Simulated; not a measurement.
The numbers below are computed, except where a source is named.
B II, configuration [He] 2s2 (the NIST ground configuration). Level of theory: scalar-relativistic Kohn-Sham, HCTH/407, spin-unpolarised, spherical densities, point nucleus (a radial shooting solver on a logarithmic mesh with Libxc functionals).

Radial electron density D(r) = 4 pi r^2 rho(r):

r (bohr),D(r) (e/bohr)
0.02275,0.3776
0.02525,0.4534
0.02779,0.5356
0.03083,0.6396
0.03421,0.7614
0.03766,0.8914
0.04179,1.053
0.04637,1.239
0.05145,1.450
0.05664,1.669
0.06284,1.932
0.06973,2.222
0.07737,2.537
0.08517,2.847
0.0945,3.197
0.1049,3.555
0.1164,3.911
0.1281,4.226
0.1421,4.537
0.1577,4.802
0.1736,4.988
0.1926,5.110
0.2137,5.134
0.2371,5.049
0.261,4.868
0.2896,4.563
0.3214,4.156
0.3566,3.668
0.3925,3.171
0.4356,2.619
0.4833,2.090
0.532,1.656
0.5903,1.271
0.655,0.9957
0.7268,0.8343
0.8,0.7821
0.8877,0.8140
0.985,0.9105
1.093,1.037
1.203,1.146
1.335,1.221
1.481,1.234
1.644,1.177
1.809,1.065
2.007,0.8952
2.228,0.7012
2.452,0.5262
2.721,0.3615
3.019,0.2319
3.35,0.1374
3.687,0.07754
4.091,0.03717
4.54,0.01561
5.037,0.005709
5.545,0.001987
6.153,0.0005475

D(r) has 2 maxima, at r = 0.209, 1.43 bohr, and minima at 0.806 bohr, inside which lie 2.06 electrons.

Run time: the run behind this took 0.06 s of wall time on one thread (processor not recorded).
